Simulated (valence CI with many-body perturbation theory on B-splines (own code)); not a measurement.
Results of a calculation; reference values are marked as such.
Basis-set convergence for Rg¹⁰⁶⁺

Level of theory: relativistic CI+MBPT: three valence electrons over a frozen Dirac-Fock core [He], a basis of 9 s, 9 p, 8 d, 6 f, 3 g, 1 h functions for each j, with the one-electron correlation potential Σ1 (screened to all orders), the two-electron term Σ2, the three-electron term Σ3, Breit, model QED; selected single and double excitations, second order for the rest, scaled by the run's own slope (own B-spline code, finite nucleus).

No measured spectrum was set against this ion. As an estimate, large intervals hold to a few tenths of a per cent, small ones and those within an open d or f shell to about a per cent. The start configuration was taken from a lighter ion of the sequence.

The reference run has the lowest level (2s^2 2p1/2) J=1/2 and an ionisation energy of 51966.3 eV. Its largest variational space holds 8997 state functions.

Levels are named by their leading jj configuration (3d3/2^4 stands for four electrons in 3d with j = 3/2), which in mixed levels can hold well under half, so a name can repeat and another be missing. Letters in brackets count levels of one name in rising energy.

Changed runs:
A. basis 6 s, 6 p, 5 d, 3 f, 1 g
B. basis 5 s, 5 p, 4 d, 2 f

Excitation energies of the reference run in eV, and shifts in cm⁻¹:

| Level | Reference | A | B |
| --- | --- | --- | --- |
| (2s 2p1/2^2) J=1/2 | 510 | -312 | -1079 |
| (2s^2 2p3/2) J=3/2 | 10879 | +792 | +653 |
| (2s 2p1/2 2p3/2) J=3/2 [a] | 11203 | +469 | -343 |
| (2s 2p1/2 2p3/2) J=5/2 | 11238 | +1617 | +1317 |
| (2s 2p1/2 2p3/2) J=3/2 [b] | 11388 | +1216 | +1019 |
| (2s 2p1/2 2p3/2) J=1/2 | 11395 | +1214 | +766 |
| (2p1/2^2 2p3/2) J=3/2 | 11900 | +49 | -978 |
| (2s 2p3/2^2) J=5/2 | 22116 | +1498 | +776 |
| (2s 2p3/2^2) J=1/2 | 22319 | +1190 | +585 |
| (2s 2p3/2^2) J=3/2 | 22322 | +1510 | +1104 |
| (2p1/2 2p3/2^2) J=3/2 | 22676 | +1070 | +50 |
| (2p1/2 2p3/2^2) J=5/2 | 22687 | +1541 | +962 |
| Ionisation energy (eV) | 51966.3 | +0.12 | +0.049 |

Run times: 3 timed runs behind this needed 3.4 to 8.1 s of wall time each, on one thread of Arm Neoverse V2. The hosts were shared, so the times are rough.
